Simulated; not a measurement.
Values are calculated unless marked as measured or tabulated.
All-electron atom: the curium ion Cm+ in [Hg] 5f7 6p5.5 7s2 6d0.5 (fractional occupations, a model configuration). Level of theory: Dirac Kohn-Sham, B86b exchange with PBE correlation, spin-unpolarised, spherical densities, finite nucleus; open shells fill j = l - 1/2 first; Fermi nuclear charge, rms radius 5.8153 fm (a radial shooting solver on a logarithmic mesh with Libxc functionals).

Spin-orbit splittings of the eigenvalues, e(l+1/2) - e(l-1/2), with zeta = 2 splitting/(2l+1) and mean radii in bohr:

shell  occ.  splitting (eV)  zeta (eV)  <r> j=l-1/2  <r> j=l+1/2
2p        6            4740       3160      0.04254      0.05333
3p        6            1104      736.2       0.1292       0.1486
3d       10           218.5      87.40       0.1278       0.1334
4p        6           294.0      196.0       0.2961       0.3337
4d       10           53.29      21.31       0.3287       0.3397
4f       14           14.39      4.110       0.3250       0.3303
5p        6           73.12      48.74       0.6354       0.7150
5d       10           10.92      4.367       0.7900       0.8176
5f        7           1.406     0.4017        1.200        1.236
6p      5.5           12.05      8.030        1.494        1.738
6d      0.5          0.7825     0.3130        2.613        2.756
7p        0           1.266     0.8437        4.175        4.782

Cost: the run behind this took 0.26 s (wall time) on one thread (processor not recorded).
